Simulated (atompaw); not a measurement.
# Co: PAW (atompaw) pseudisation with PBEsol, scalar-relativistic reference atom.

The input file (atompaw 4.2.0.5):

```
Co 27
GGA-PBESOL scalarrelativistic loggrid 1500 logderivrange -2 5 176
4 4 3 0 0 0
4 0 1.5
4 1 0
3 2 7.5
0 0 0
c
c
c
v
c
c
v
v
2
2.80 2.35 2.65 2.65
y
0.8
n
y
0.7
n
y
1.15
n
custom rrkj gramschmidtortho besselshape
bessel
2.80
2.25
2.80
2.80
1.00
1.00
PWSCFOUT
UPFDX 0.0125d0 UPFXMIN -7.d0 UPFZMESH 27.d0
END
```

Command:

```bash
atompaw < Co.input > Co.log
```

Resulting log (summary file):

```
Completed calculations for Co (AE)

 Exchange-correlation type: GGA, Perdew-Burke-Ernzerhof modified (PBEsol)

 Radial integration grid is logarithmic
 r0 =   3.0804019E-04 h =   8.3170852E-03   n =      1500 rmax =   8.0000000E+01

 Scalar relativistic calculation

 AEatom converged in  39 iterations
   nz     =  27.00
   delta  =       2.321046119221E-15

 All Electron Orbital energies:
  n  l      occupancy      energy
  1  0      2.0000000E+00 -5.5733821E+02
  2  0      2.0000000E+00 -6.5793865E+01
  3  0      2.0000000E+00 -7.3163807E+00
  4  0      1.5000000E+00 -3.6053090E-01
  2  1      6.0000000E+00 -5.6342692E+01
  3  1      6.0000000E+00 -4.6297988E+00
  4  1      0.0000000E+00 -7.2528163E-02
  3  2      7.5000000E+00 -4.4614947E-01

 Total energy
   Total                    :    -2783.87493128641518

 ---
 Completed calculations for Co (SC)

 Exchange-correlation type: GGA, Perdew-Burke-Ernzerhof modified (PBEsol)

 Radial integration grid is logarithmic
 r0 =   3.0804019E-04 h =   8.3170852E-03   n =      1500 rmax =   8.0000000E+01

 Scalar relativistic calculation

 SCatom converged in   7 iterations
   nz     =  27.00
   delta  =       4.537425102460E-16

 Valence Electron Orbital energies:
  n  l      occupancy      energy
   4  0      1.5000000E+00 -3.6053090E-01
   4  1      0.0000000E+00 -7.2528162E-02
   3  2      7.5000000E+00 -4.4614947E-01

 Total energy
   Total                    :    -2783.87493128976075
   Valence                  :     -159.11972734306255

 PAW parameters:
       lmax =            2
         rc =    2.8014445180107717
        irc =         1097
   rc_shape =    2.3524454614270587
    rc_vloc =    2.6650612637528721
    rc_core =    2.6650612637528721
   Vloc: truncated form - Vps(r)=A.sin(qr)/r for r<rc
   Projector type: RRKJ pseudization + Gram-Schmidt ortho.
   Bessel compensation charge shape zeroed at   2.3524E+00

 Number of basis functions     6
 No.   n  nodes  l      Energy         Cp coeff         Occ
  1    4    3    0   -0.3605309E+00  0.1000000E+01  0.1500000E+01
  2  999    4    0    0.8000000E+00  0.8580282E-01  0.0000000E+00
  3    4    2    1   -0.7252816E-01  0.1000000E+01  0.0000000E+00
  4  999    3    1    0.7000000E+00  0.1040292E+00  0.0000000E+00
  5    3    0    2   -0.4461495E+00  0.1000000E+01  0.7500000E+01
  6  999    1    2    0.1150000E+01  0.9088976E-01  0.0000000E+00

 Eigenvalues of overlap operator (in the basis of projectors):
    1        1.08956988E-01
    2        5.47211992E-01
    3        1.26268369E+00
    4        1.72335580E+00
    5        5.32174961E+00
    6        6.74703556E+00

 Orbital leakage outside PAW augmentation regions
   orb  is_core?  %out_of_sphere
   1 0    T           0.00
   2 0    T           0.00
   3 0    T           0.00
   4 0    F          49.53
   2 1    T           0.00
   3 1    T           0.02
   4 1    F          81.62
   3 2    F           3.20

 Summary of PAW energies
   Total valence energy     :   -159.11973037484179
   Smooth energy            :     71.12465954066963
   One center               :   -230.24438991551142
   Smooth kinetic           :     65.49356779145715
   Vloc energy              :     12.30146037029444
   Smooth exch-corr         :     -8.33033043202216
   One-center xc            :   -107.98412809181966
```

The run took about 3.8 s on one core of a shared server CPU.
